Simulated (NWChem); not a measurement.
```tsv
	SMILES	formula	geometry optimised at
A	[Cl][Tl]	TlCl	PBE-D3(BJ)/def2-SVP
B	[Cl][Cs]	CsCl	PBE0/def2-SVP
C	[InH]	InH, singlet	PBE0-D3(BJ)/def2-TZVP
D	[K][OH]	KOH	B3LYP/6-31G* (spherical d)
```

Problem. Rank by vertical ionisation energy (ΔSCF), lowest first, as NWChem gives it at B3LYP/def2-SVPD; def2 core potentials past Kr.

Solution. D (7.73 eV), C (8.07 eV), B (8.63 eV), A (10.32 eV)
